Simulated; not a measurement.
Mulliken charges of CH4OSZn, SMILES `C[S][Zn][OH]` from r2SCAN/def2-TZVPP (PBE0-D4/def2-TZVP geometry).

```tsv
atom	x (Å)	y (Å)	z (Å)	charge (e)
C1	0.069	1.486	0.715	-0.130
S2	-1.331	0.328	0.554	-0.264
Zn3	-0.484	-1.256	-0.623	0.453
O4	0.168	-2.517	-1.690	-0.518
H5	-0.300	2.327	1.302	0.082
H6	0.908	1.037	1.245	0.086
H7	0.399	1.860	-0.253	0.088
H8	0.571	-3.266	-1.249	0.204
```

By hand: the dipole of these point charges (1 e Å = 4.8032 D).

Σ q r = (0.241, 0.232, 0.291) e Å, of length 0.443 e Å = 2.13 D.

How does the dipole of the full density compare? (An estimate is asked.)

The calculation gave: (0.304, 0.074, 0.251) e Å, 1.93 D; the point charges give 1.10 times that, at 23° from its direction.

Point charges leave out the atoms' own dipoles, such as those of lone pairs, and Mulliken's split depends on the basis, so the two needn't agree.

Wall-clock times of runs on this molecule (8 atoms): PBE0-D4/def2-TZVPP single point, 1.9 s; PBE0-D4/def2-TZVP relaxation, 35 s. They ran on 4 threads of Intel Xeon Platinum 8488C. The hosts were shared with other jobs. The program was a development build.
